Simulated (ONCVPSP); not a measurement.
# Cutoff test, erbium, ONCV

erbium (Er), optimised norm-conserving Vanderbilt (ONCV), made with ONCVPSP 4.0.1 (BLYP, scalar-relativistic). Core [Kr] 4d10, reference 4f12 5s2 5p6 6s2. Waves: 5s+6s: rc 2.10 bohr, ncon 4, nbas 9, qcut 4.4 1/bohr, 2 projectors; 5p: rc 1.90 bohr, ncon 4, nbas 8, qcut 7.9 1/bohr, 1 projector; d scattering state at 0.42 Ha: rc 1.60 bohr, ncon 3, nbas 7, qcut 6.3 1/bohr, 1 projector; 4f: rc 1.10 bohr, ncon 4, nbas 9, qcut 14.4 1/bohr, 2 projectors, debl 1.5 Ha. Local part: polynomial inside 1.05 bohr (lpopt 5, dvloc0 0 Ha). Core correction: Teter function, fcfact 2.5, rcfact 1.6.

In the d channel the program set the typed energies aside and used 0.050 Ha.

Task: For each optimised wave give the share of its norm inside rc, the residual kinetic energy above qcut (Ha) and the cutoffs (Ha) for errors of 10, 1, 0.1 and 0.01 mHa per electron.

Result:

| wave | norm inside rc | residual KE | 10 mHa | 1 mHa | 0.1 mHa | 0.01 mHa |
| --- | --- | --- | --- | --- | --- | --- |
| 5s | 0.960 | 1.4e-04 | 3.3 | 6.5 | 13.2 | 52.3 |
| 6s | 0.058 | 1.4e-04 | 2.6 | 6.4 | 10.6 | 44.7 |
| 5p | 0.799 | 7.4e-08 | 11.2 | 18.2 | 22.5 | 25.8 |
| d projector 1 | 0.217 | 4.9e-06 | 7.0 | 9.7 | 11.9 | 15.4 |
| 4f | 0.789 | 2.7e-04 | 85.4 | 96.1 | 267.4 | not reached |
| f projector 2 | 0.071 | 7.9e-05 | 79.1 | 91.9 | 102.6 | 173.3 |

The occupied waves need 96 Ha and 267 Ha for 1 and 0.1 mHa. Note: ghosts flagged at negative energy: s at -42.1 eV; GHOST(+) flagged for p at 39.0 eV. A true bound ghost makes a file unfit for plane-wave use. Tests left out (the all-electron energies of this program are off by 10 to 40 meV for near-neutral 4f atoms).

Cost: the ONCVPSP run behind this took 4.2 s on one thread (processor not recorded).
